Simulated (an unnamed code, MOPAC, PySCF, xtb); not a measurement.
Dimer: GeH3I (SMILES [GeH3][I]) (first 5 atoms) with CH4 (SMILES C); geometry from B3LYP-D3(BJ)/def2-TZVP, rigid monomers moved along the line of their centres of mass till Ge1···C6 is 5.31 Å.
(charge 0, multiplicity 1):
```xyz
10

Ge    -0.96600     1.13646     0.75836
I      0.21708    -0.99698     0.05100
H      0.06753     2.02845     1.45395
H     -1.50920     1.79795    -0.51394
H     -2.09979     0.74161     1.71024
C      0.21652     0.03407     5.81907
H      0.59654    -0.55499     4.98578
H      0.59552    -0.37404     6.75494
H      0.54581     1.06734     5.71621
H     -0.87222    -0.00258     5.82319
```

| level | interaction energy (meV) | cost |
|---|---|---|
| GFN-FF | -14.3 | - |
| PM6 | -4.6 | - |
| GFN1-xTB | -26.1 | - |
| GFN2-xTB | -19.7 | - |
| HF/def2-SVPD | -1.3 | - |
| HF/def2-TZVPPD | -1.4 | - |
| PBE-D3(BJ)/def2-TZVPPD | -17.3 | ×1 |
| PBE-D4/def2-TZVPPD | -16.8 | ×1 |
| r2SCAN-D4/def2-TZVPPD | -12.5 | ×2 |
| B3LYP/3-21G (no counterpoise) | -3.4 | - |
| SCS-MP2/def2-SVPD | -9.5 | - |
| CCSD/def2-SVPD | -10.5 | - |
| CCSD(T)/def2-SVPD | -11.9 | ×4 |
| MP2/CBS(def2-SVPD, def2-TZVPPD) + ΔCCSD(T)/def2-SVPD | -12.8 | ×5 |

The rows run from -26.1 (GFN1-xTB) to -1.3 meV (HF/def2-SVPD). In def2-SVPD the value moves HF -1.3, CCSD -10.5, CCSD(T) -11.9, a shift of -10.6 from HF to CCSD(T).

Interaction energies are E(AB) − E(A) − E(B) at the monomers' geometry in the complex; basis-set methods are counterpoise corrected. Rows marked so take none.

Correlated levels freeze the cores. Filled d and f shells under p-block atoms count as core. CBS: X⁻³ extrapolation of the correlation energy, Hartree–Fock from the larger set. Rows in 3-21G carry no dispersion term and start afresh at each structure; the Pople sets are all-electron and without relativity. The state reached by PM6 isn't checked.

Codes used: unnamed code (Gaussian orbitals); MOPAC for PM6 (differences of heats of formation); PySCF for 3-21G rows, the dispersion terms; xtb for the GFN methods.  In def2 rows elements past Kr take small-core potentials, without spin–orbit coupling.

Costs are rough ratios of core time to PBE/def2-TZVPPD (about 8 s over the structures, on one shared machine); a dash marks a level with no comparable run of its own.

The unnamed code is an electronic-structure program.
